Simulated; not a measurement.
Reactions of CH₅NOSSi (`N[SiH](O)C=S`).

Computed with an electronic-structure code on PBE0-D4/def2-TZVP structures; ΔE is electronic, products minus reactants. CCSD(T)/CBS adds triple-zeta CCSD(T) − MP2 to the extrapolated MP2 energy (def2 sets, frozen cores). This one scheme is used for every species, atoms too. Double bonds are as drawn, so ΔE can hold a change between cis and trans. Functionals use def2-TZVPP. No spin–orbit coupling; open shells (•) take unrestricted orbitals. Spin–orbit coupling would lower the free atoms: a little for C, O, S, Si. For Ge outer-core shells are correlated without core-valence functions, so the limit isn't a true one: a few kJ/mol of doubt a bond, and 10 to 20 or more in all where bonds break to atoms. Scalar relativity is left out up to krypton. One conformer a species, not always the lowest.

```tsv
reaction	HF/CBS(def2) (kJ/mol)	PBE0-D4 (kJ/mol)	ωB97M-V (kJ/mol)	B2PLYP (kJ/mol)	CCSD(T)/CBS(def2) (kJ/mol)
`N[SiH](O)C=S` + `C[SiH3]` → `C[SiH2][SiH](N)O` + `C=S`	27	10	22	20	19
`N[SiH](O)C=S` + `N[SiH](Cl)BO` → `N[Si@H](Cl)[Si@@H](N)O` + `OBC=S`	-19	-32	-26	-26	-25
`N[SiH](O)C=S` + H₂ → `O[SiH2]C=S` + NH₃	34	37	44	39	43
`N[SiH](O)C=S` → `NC(=S)[SiH2]O`	40	16	31	28	40
`N[SiH](O)C=S` → C• + 5 H• + N• + O• + S• + Si•	2516	3641	3680	3615	3671
`N[SiH](O)C=S` + CH₃NH₂ → `N[SiH](N)O` + `CC=S`	-138	-132	-134	-136	-133
`N[SiH](O)C=S` + `N[SiH2]N` → `N[SiH2]N[SiH](N)O` + `C=S`	-81	-83	-86	-83	-85
`N[SiH](O)C=S` + `C/C(F)=C/N` → `N[SiH](O)F` + `C/C(C=S)=C/N`	-251	-257	-246	-261	-252
`N[SiH](O)C=S` + `[NH2][GeH2][Si](N)(F)F` → `N[SiH](O)[Si](N)(F)F` + `[NH2][GeH2][CH]=S`	37	30	36	31	32
`N[SiH](O)C=S` → `OC=S` + `N[SiH]`	289	280	280	276	297
```

Largest T1 diagnostic: 0.018, for `OC=S`.

Wall times of runs on species here (2 to 15 atoms): PBE0-D4/def2-TZVPP single point (24 runs), 0.05 to 14 s each on 2 to 4 threads, plus one NVIDIA H100 GPU for 4 of the runs; PBE0-D4/def2-TZVP relaxation (24 runs), 0.15 s to 2.8 min each on 2 to 4 threads, plus one NVIDIA H100 GPU for 4 of the runs. They ran on various AMD EPYC, Arm Neoverse and Intel Xeon processors (where recorded). Some hosts and some GPUs were shared, so the times are rough. The program was a development build.
